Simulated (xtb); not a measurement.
Intended: H₂Be, triplet, at a GFN2-xTB geometry (such geometries of metal compounds can be far from the true shape) (a higher spin typed on purpose: for a closed-shell molecule this is an excited state), GFN2-xTB with ALPB(water) (xtb 6.7.1).

The xtb input:
```
$ xtb mol.xyz --gfn 2 --chrg 0 --uhf 2 --alpb water --json

# file mol.xyz
3

Be   -0.05315013    0.26940729    0.24031424
Hh     0.48591557   -1.04044807    0.16569329
H    -0.27331505   -0.03718111   -1.12695024
```

What the program printed (banner, timings and long lists left out):

```
########################################################################
[ERROR] Program stopped due to fatal error
-2- reading geometry input 'mol.xyz' failed
-1- Error: Cannot map symbol to atomic number
 --> mol.xyz:4:1-2
  |
4 | Hh     0.48591557   -1.04044807    0.16569329
  | ^^ unknown element
  |
########################################################################
```

Question: Find the mistake and give the fix.

Answer: The element symbol of atom 2 was typed as Hh. The program stops before any SCF cycle: `-1- Error: Cannot map symbol to atomic number`. Mend: type H.
```diff
-Hh     0.48591557   -1.04044807    0.16569329
+H      0.48591557    -1.04044807     0.16569329
```
The mended run converges to -1.56454 Eh.
